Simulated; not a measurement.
C3H7BO can be A, `CB/C=C/O`, or B, `B/C(O)=C/C`.

Program: an electronic-structure code. Geometries: PBE0-D4/def2-TZVP. ΔE: electronic, gas phase. CCSD(T)/CBS adds triple-zeta CCSD(T) − MP2 to the extrapolated MP2 energy (def2 sets, frozen cores). Double bonds are as drawn, so ΔE can hold a change between cis and trans. Functionals use def2-TZVPP. B3LYP here is the variant with VWN-RPA as its local correlation; programs differ in this. One conformer a species, not always the lowest.

(1) Which isomer does CCSD(T)/CBS put lower? Give the gap. (An estimate is asked.)

(2) Give E(B) − E(A) in kcal/mol with r2SCAN-D4, CCSD/def2-TZVPP, CCSD(T)/def2-TZVPP, B3LYP, ωB97M-V, B2PLYP, B3LYP-D4. (An estimate is asked.)

Largest T1 diagnostic: 0.013.

## Answers

(1) The program gave: A, by 10.8 kcal/mol.

(2) The calculation gave: r2SCAN-D4 12.0, CCSD/def2-TZVPP 11.1, CCSD(T)/def2-TZVPP 10.8, B3LYP 11.4, ωB97M-V 11.7, B2PLYP 11.3, B3LYP-D4 11.1. None reverses the order clearly.

Wall times of runs on species here (12 atoms): PBE0-D4/def2-TZVPP single point (2 runs), 1.2 to 2.7 s each; CCSD(T)/def2-TZVPP single point (2 runs), 35 s to 2.7 min each. They ran on 4 threads of Arm Neoverse V1 or Intel Xeon 6975P-C. The hosts were shared, so the times are rough. The program was a development build.
